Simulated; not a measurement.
Reactions of C₄H₈Si (`C#CC(C)[SiH3]`).

Calculated with an electronic-structure code (gas phase, PBE0-D4/def2-TZVP geometries, no zero-point term in ΔE). CCSD(T)/CBS is the MP2 limit (def2-TZVPP, def2-QZVPP) plus CCSD(T) − MP2 in def2-TZVPP, frozen cores. This one scheme is used for every species, atoms too. For atomizations the MP2-based limit and the directly extrapolated one differ by several kJ/mol either way, and by 10 to 25 for some Ge, Se and Sn compounds, so smaller differences from it don't rank the levels. DFT in def2-TZVPP. B3LYP here is the variant with VWN-RPA as its local correlation; programs differ in this. Open shells (•) are unrestricted, without spin–orbit coupling. Spin–orbit coupling would lower the free atoms: a little for C, Si. def2 core potentials past Kr. Bonds to Ga, In, Se, Zr are less sure, by a few kJ/mol each and by 10 to 20 or more in all where they break to atoms, as the def2 sets lack core-valence functions. Scalar relativity is left out up to krypton. One conformer a species, not always the lowest. Close contacts that the SMILES don't draw, and that count in the energies: In···Cl 2.96 Å in `CO[CH](Cl)[InH2]`; In···Cl 2.92 Å in `[SiH3][CH](Cl)[InH2]`.

| reaction | CCSD(T)/CBS(def2) (kcal/mol) |
| --- | --- |
| `C#CC(C)[SiH3]` + `C=N[SiH2]N` → `C=N[SiH](N)[SiH3]` + `C#CCC` | ? |
| `C#CC(C)[SiH3]` → `C=C1[SiH2]C1C` | 5.1 |
| `C#CC(C)[SiH3]` + `[OH][Zr]([OH])([OH])[SeH]` → `C[Se][Zr]([OH])([OH])[OH]` + `C#CC[SiH3]` | 2.9 |
| `C#CC(C)[SiH3]` → `CCC1=C[SiH2]1` | ? |
| `C#CC(C)[SiH3]` + NH₃ → `C#CC(C)N` + SiH₄ | 14.9 |
| `C#CC(C)[SiH3]` → `C=CC1C[SiH2]1` | ? |
| `C#CC(C)[SiH3]` → 4 C• + 8 H• + Si• | 1206.1 |
| `C#CC(C)[SiH3]` + `[NH2][Ga]([Cl])[Cl]` → `C[NH][Ga]([Cl])[Cl]` + `C#CC[SiH3]` | 8.5 |
| `C#CC(C)[SiH3]` + `[InH3]` → `C[CH]([SiH3])[InH2]` + `C#C` | -2.4 |
| `C#CC(C)[SiH3]` + `CO[CH](Cl)[InH2]` → `[SiH3][CH](Cl)[InH2]` + `C#CC(C)OC` | -6.3 |

Q: Fill in the missing values. (Estimate.)

A: The calculation gave: `C#CC(C)[SiH3]` + `C=N[SiH2]N` → `C=N[SiH](N)[SiH3]` + `C#CCC`: -0.6 kcal/mol; `C#CC(C)[SiH3]` → `CCC1=C[SiH2]1`: -1.9 kcal/mol; `C#CC(C)[SiH3]` → `C=CC1C[SiH2]1`: -3.0 kcal/mol.

Largest T1 diagnostic: 0.015, for `[OH][Zr]([OH])([OH])[SeH]`.

Wall-clock times of runs on species here (4 to 14 atoms): PBE0-D4/def2-TZVPP single point (21 runs), 0.4 to 7 s each on 2 to 4 threads, plus one NVIDIA H100 GPU for one of the runs; MP2/def2-QZVPP single point (17 runs), 11 to 43 s each on 2 to 4 threads, plus one NVIDIA H100 GPU for one of the runs; PBE0-D4/def2-TZVP relaxation (21 runs), 2 s to 2.2 min each on 2 to 4 threads, plus one NVIDIA H100 GPU for one of the runs; PBE0-D4/def2-TZVP vibrational analysis (18 runs), 6 s to 4.1 min each on 2 to 4 threads, plus one NVIDIA H100 GPU for one of the runs. They ran on various AMD EPYC, Arm Neoverse and Intel Xeon processors (where recorded). Some hosts and some GPUs were shared with other jobs. The program was a development build.
